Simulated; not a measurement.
CH5AlClFOSi can be A, `O[Si](F)([AlH2])CCl`, or B, `C[Si](F)(Cl)[O][AlH2]`.

Isolated molecules relaxed with PBE0-D4/def2-TZVP; ΔE leaves out vibrations. CBS: MP2 limit from def2 TZ/QZ plus the TZ coupled-cluster correction, frozen cores. Functionals use def2-TZVPP. B3LYP here is the variant with VWN-RPA as its local correlation; programs differ in this. One conformer a species, not always the lowest. Close contacts that the SMILES don't draw, and that count in the energies: Cl···Al 2.57 Å in `O[Si](F)([AlH2])CCl`.

A:

```xyz
11

O    -2.074   -0.657    0.431
Si   -0.728    0.273    0.326
F    -1.214    1.808    0.411
Al    1.363   -0.355    1.455
C     0.054    0.140   -1.430
Cl    1.827    0.010   -1.048
H    -2.905   -0.308    0.103
H     2.253    0.749    2.167
H     1.677   -1.902    1.639
H    -0.053    1.010   -2.078
H    -0.201   -0.768   -1.974
```

B:

```xyz
11

C     0.6566   -0.4098    1.8307
Si   -0.4925   -0.4905    0.3980
F    -0.7547   -2.0141    0.0191
Cl   -2.3196    0.2936    0.9043
O     0.0718    0.2702   -0.8951
Al    0.0457    0.9730   -2.4383
H     1.6181   -0.8560    1.5658
H     0.8266    0.6274    2.1254
H     0.2460   -0.9492    2.6862
H     1.3682    1.7020   -2.8916
H    -1.2662    0.8534   -3.3045
```

Q: Which isomer does CCSD(T)/CBS put lower? Give the gap. (Best estimate.)

A: Computed: B, by 354.5 kJ/mol.

Q: Give E(B) − E(A) in kJ/mol with CCSD(T)/def2-TZVPP, HF/def2-TZVPP, B3LYP, MP2/def2-TZVPP, B2PLYP, ωB97M-V, r2SCAN-D4. (Estimate.)

A: The calculation gave: CCSD(T)/def2-TZVPP -355.3, HF/def2-TZVPP -392.2, B3LYP -355.8, MP2/def2-TZVPP -369.6, B2PLYP -362.6, ωB97M-V -354.9, r2SCAN-D4 -354.5. None reverses the order clearly.

Largest T1 diagnostic: 0.012.

In def2-TZVPP, CCSD(T) changes the Hartree–Fock value by +36.9 kJ/mol (the triples alone add +7.0 kJ/mol) and MP2 changes it by +22.6 kJ/mol. From PBE to PBE0 (25 % exact exchange), in def2-TZVPP and without D4, E(B) − E(A) moves by −15.4 kJ/mol.

Wall-clock times of runs on species here (11 atoms): PBE0-D4/def2-TZVPP single point (2 runs), 6 s each; r2SCAN-D4/def2-TZVPP single point (2 runs), 8 to 8.5 s each; B97M-V/def2-TZVPP single point, 8.5 s; PBE0-D4/def2-TZVP relaxation (2 runs), 56 s to 4.5 min each; PBE0-D4/def2-TZVP vibrational analysis, 4.8 min; CCSD(T)/def2-TZVPP single point (2 runs), 7 min each. They ran on 4 threads of Arm Neoverse V1 (where recorded). Some hosts were shared with other jobs. The program was a development build.
